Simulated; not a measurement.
`OC(F)(F)N[SiH3]` + `OCF` → `FCO[SiH3]` + `NC(O)(F)F`  (ligand exchange at the Si–N bond)

Isolated molecules relaxed with PBE0-D4/def2-TZVP; ΔE leaves out vibrations. CCSD(T)/CBS is the MP2 limit (def2-TZVPP, def2-QZVPP) plus CCSD(T) − MP2 in def2-TZVPP, frozen cores. Functionals use def2-TZVPP. B3LYP here is the variant with VWN-RPA as its local correlation; programs differ in this. Each species was taken in one conformer, which may not be the lowest.

`OC(F)(F)N[SiH3]`:

Z-matrix (Å, degrees):
```
C
F 1 1.364
F 1 1.378 2 103.4
O 1 1.355 2 111.5 3 -116.0
N 1 1.385 2 108.8 3 120.7
H 4 0.964 1 108.3 2 73.3
Si 5 1.737 1 125.6 2 -21.5
H 5 1.006 1 113.3 2 162.5
H 7 1.483 5 111.6 1 -53.5
H 7 1.483 5 112.1 1 69.0
H 7 1.484 5 104.0 1 -172.4
```

`OCF`:

Cartesian coordinates in Å:
```
O 0.047 -0.356 -1.020
C 0.136 -0.056 0.313
F -1.111 -0.068 0.908
H -0.365 0.378 -1.484
H 0.556 0.938 0.501
H 0.736 -0.836 0.783
```

`FCO[SiH3]`:

Cartesian coordinates in Å:
```
F -0.047 -0.681 1.854
C -0.290 0.519 1.220
O -0.729 0.306 -0.060
Si 0.179 -0.421 -1.243
H -1.074 1.035 1.778
H 0.653 1.081 1.241
H 1.583 0.063 -1.142
H -0.431 -0.005 -2.526
H 0.155 -1.898 -1.121
```

`NC(O)(F)F`:

Z-matrix (Å, degrees):
```
C
O 1 1.366
F 1 1.357 2 109.2
N 1 1.402 2 113.6 3 122.2
F 1 1.357 2 109.2 3 -115.7
H 2 0.965 1 108.7 3 58.0
H 4 1.011 1 110.1 2 60.2
H 4 1.011 1 110.1 2 -60.7
```

| level | ΔE (kcal/mol) | difference from CCSD(T)/CBS |
| --- | --- | --- |
| PBE-D4 | -6.6 | 1.4 |
| r2SCAN-D4 | -8.0 | 0.0 |
| PBE0-D4 | -7.1 | 0.9 |
| B3LYP-D4 | -7.9 | 0.1 |
| ωB97X-V | -7.9 | 0.1 |
| ωB97M-V | -7.7 | 0.3 |
| B2PLYP | -8.5 | -0.5 |
| PBE | -7.0 | 1.0 |
| r2SCAN | -8.1 | -0.1 |
| PBE0 | -7.4 | 0.6 |
| B3LYP | -8.5 | -0.5 |
| HF/def2-TZVPP | -10.7 | -2.7 |
| MP2/def2-TZVPP | -8.1 | -0.1 |
| SCS-MP2/def2-TZVPP | -8.6 | -0.6 |
| CCSD/def2-TZVPP | -8.5 | -0.5 |
| CCSD(T)/def2-TZVPP | -8.2 | -0.2 |
| HF/def2-QZVPP | -10.8 | -2.8 |
| MP2/def2-QZVPP | -8.0 | 0.0 |
| SCS-MP2/def2-QZVPP | -8.5 | -0.5 |
| HF/CBS(def2) | -10.8 | -2.8 |
| MP2/CBS(def2) | -7.9 | 0.1 |
| CCSD/CBS(def2) | -8.4 | -0.4 |
| CCSD(T)/CBS | -8.0 | 0 |

Largest T1 diagnostic among the species: 0.012.

In def2-TZVPP, CCSD(T) changes the Hartree–Fock value by +2.5 kcal/mol (the triples alone add +0.3 kcal/mol) and MP2 changes it by +2.7 kcal/mol.

CCSD(T)/CBS has its own doubt, a few kJ/mol and more with outer-core shells, so smaller differences from it don't rank the levels.

Wall times of runs on species here (6 to 11 atoms): PBE-D4/def2-TZVPP single point (4 runs), 0.85 to 2.9 s each on 2 to 4 threads; B3LYP-D4/def2-TZVPP single point (4 runs), 1.1 to 4.9 s each on 2 to 4 threads; wB97X-V/def2-TZVPP single point (4 runs), 2.6 to 8 s each on 2 to 4 threads; B97M-V/def2-TZVPP single point (3 runs), 2.7 to 11 s each on 2 threads; PBE0-D4/def2-TZVP relaxation (4 runs), 6.5 to 45 s each on 2 to 4 threads; PBE0-D4/def2-TZVP vibrational analysis (3 runs), 24 s to 2 min each on 2 threads. They ran on Arm Neoverse V1 or Intel Xeon Platinum 8559C (where recorded). Some hosts were shared, so the times are rough. The program was a development build.
